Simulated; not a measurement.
Reactions of C$_{2}$H$_{10}$GeSi, SMILES `C[SiH2][GeH2][CH3]`.

Gas-phase electronic energies from the program, PBE0-D4/def2-TZVP geometries. CBS: MP2 limit from def2 TZ/QZ plus the TZ coupled-cluster correction, frozen cores. This one scheme is used for every species. DFT in def2-TZVPP. B3LYP here is the variant with VWN-RPA as its local correlation; programs differ in this. Triplets are unrestricted, without spin–orbit coupling. Elements past krypton have def2 core potentials. For Ge, I outer-core shells are correlated without core-valence functions, which leaves a few kJ/mol of doubt a bond. Scalar relativity is left out up to krypton. Each species was taken in one conformer, which may not be the lowest.

```json
{"reaction": "`C[SiH2][GeH2][CH3]` + HCl → `[CH3][GeH2][SiH2]Cl` + CH₄", "B3LYP-D4 (eV)": "-1.08", "HF/CBS(def2) (eV)": "-1.17"}
{"reaction": "`C[SiH2][GeH2][CH3]` → `C[SiH2]C` + `[GeH2]`", "B3LYP-D4 (eV)": "1.60", "HF/CBS(def2) (eV)": "1.35"}
{"reaction": "`C[SiH2][GeH2][CH3]` + `CC` → `C[CH2][GeH2][CH3]` + `C[SiH3]`", "B3LYP-D4 (eV)": "0.38", "HF/CBS(def2) (eV)": "0.30"}
{"reaction": "`C[SiH2][GeH2][CH3]` → `[CH3][GeH2][CH3]` + `[SiH2]`", "B3LYP-D4 (eV)": "2.68", "HF/CBS(def2) (eV)": "2.41"}
{"reaction": "`C[SiH2][GeH2][CH3]` + H–F → `C[SiH2][GeH2][F]` + CH₄", "B3LYP-D4 (eV)": "-0.86", "HF/CBS(def2) (eV)": "-1.05"}
{"reaction": "`C[SiH2][GeH2][CH3]` → `C[SiH2][GeH3]` + `[CH2]` (triplet)", "B3LYP-D4 (eV)": "4.70", "HF/CBS(def2) (eV)": "3.21"}
{"reaction": "`C[SiH2][GeH2][CH3]` + `C#CF` → `[CH3][GeH2][C]#CF` + `C[SiH3]`", "B3LYP-D4 (eV)": "-0.10", "HF/CBS(def2) (eV)": "-0.33"}
{"reaction": "`C[SiH2][GeH2][CH3]` + `FCSS` → `C[SiH2]CSS` + `[CH3][GeH2][F]`", "B3LYP-D4 (eV)": "-1.30", "HF/CBS(def2) (eV)": "-1.45"}
{"reaction": "`C[SiH2][GeH2][CH3]` + `[CH3][AlH][SH]` → `C[SiH2][CH2][AlH][SH]` + `[CH3][GeH3]`", "B3LYP-D4 (eV)": "0.05", "HF/CBS(def2) (eV)": "0.00"}
{"reaction": "`C[SiH2][GeH2][CH3]` + `OI` → `C[SiH2][GeH2][OH]` + `CI`", "B3LYP-D4 (eV)": "-1.33", "HF/CBS(def2) (eV)": "-1.61"}
```

(1) Give the CCSD(T)/CBS values in the same order. (An estimate is asked.)

Largest T1 diagnostic: 0.014, for `[SiH2]`.

Results:

(1) The calculation gave: -1.05, 1.79, 0.33, 2.70, -0.69, 4.80, -0.14, -1.37, 0.02, -1.37 eV.

Wall times of runs on species here (2 to 14 atoms): PBE0-D4/def2-TZVPP single point (26 runs), 0.15 to 11 s each on 2 to 4 threads, plus one NVIDIA H100 GPU for one of the runs; B3LYP-D4/def2-TZVPP single point (26 runs), 0.25 to 14 s each on 2 to 4 threads, plus one NVIDIA H100 GPU for one of the runs; CCSD(T)/def2-TZVPP single point (26 runs), 0.25 s to 16 min each on 2 to 4 threads, plus one NVIDIA H100 GPU for 2 of the runs; PBE0-D4/def2-TZVP vibrational analysis (22 runs), 0.9 s to 5.6 min each on 2 to 4 threads. They ran on various AMD EPYC, Arm Neoverse and Intel Xeon processors (where recorded). Some hosts and some GPUs were shared, and the program was a development build.
